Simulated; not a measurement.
```yaml
crystal:
  periodic: [false, false, false]
  atoms:
    - {symbol: Ga, position_ang: [0.175230, -0.703013, 1.727320]}
    - {symbol: C, position_ang: [-1.365047, -1.878514, 2.121862]}
    - {symbol: C, position_ang: [1.708865, -0.310573, 2.910040]}
    - {symbol: Te, position_ang: [1.284290, -1.485065, -0.639378]}
    - {symbol: C, position_ang: [-0.516925, -2.201697, -1.605689]}
    - {symbol: Ga, position_ang: [0.943206, 1.181364, -1.104923]}
    - {symbol: C, position_ang: [-0.026498, 1.405025, -2.813634]}
    - {symbol: C, position_ang: [2.656745, 2.019416, -0.588789]}
    - {symbol: Te, position_ang: [-0.791603, 1.713985, 0.926176]}
    - {symbol: C, position_ang: [-2.542060, 0.927585, -0.072617]}
    - {symbol: H, position_ang: [-1.848195, -1.552076, 3.056688]}
    - {symbol: H, position_ang: [-2.126392, -1.863047, 1.327550]}
    - {symbol: H, position_ang: [-1.028382, -2.919133, 2.254785]}
    - {symbol: H, position_ang: [2.237754, -1.241057, 3.170547]}
    - {symbol: H, position_ang: [2.431405, 0.370866, 2.435721]}
    - {symbol: H, position_ang: [1.360742, 0.158274, 3.844121]}
    - {symbol: H, position_ang: [-0.263526, -3.126108, -2.139055]}
    - {symbol: H, position_ang: [-1.279587, -2.407757, -0.845511]}
    - {symbol: H, position_ang: [-0.872076, -1.446688, -2.317015]}
    - {symbol: H, position_ang: [-0.205458, 2.476356, -2.998756]}
    - {symbol: H, position_ang: [0.572589, 1.007896, -3.648834]}
    - {symbol: H, position_ang: [-1.002127, 0.895987, -2.818661]}
    - {symbol: H, position_ang: [2.970128, 1.726905, 0.425008]}
    - {symbol: H, position_ang: [3.453472, 1.724985, -1.290388]}
    - {symbol: H, position_ang: [2.566584, 3.116994, -0.614284]}
    - {symbol: H, position_ang: [-3.303883, 0.709687, 0.685507]}
    - {symbol: H, position_ang: [-2.910861, 1.687017, -0.772551]}
    - {symbol: H, position_ang: [-2.278362, 0.012366, -0.615259]}
basis:
  gaussian: {orbitals: def2-TZVP}
magnetization: {spin_polarized: true, initial_magnetization: 2}
hamiltonian: {xc: pbe0, dispersion: d4}
scf: {omitted_lower_state_checks: [starts]}
output: {orbitals: {seedname: orbitals}}
```

```sh
$ dft run in.yaml --threads 4 --pin off --events-out ev --progress --plain --max-ram 6963MiB
```

(1) Does this run fit into the memory that it is given?

## Answers

(1) No. It has 490 basis functions, and the program plans for 10 GiB where 7 GiB are given.

The PBE0-D4/def2-TZVP single point behind this (28 atoms in its input) lasted 13 s of wall time on 4 threads of Arm Neoverse V2. The host was shared, and the program was a development build.
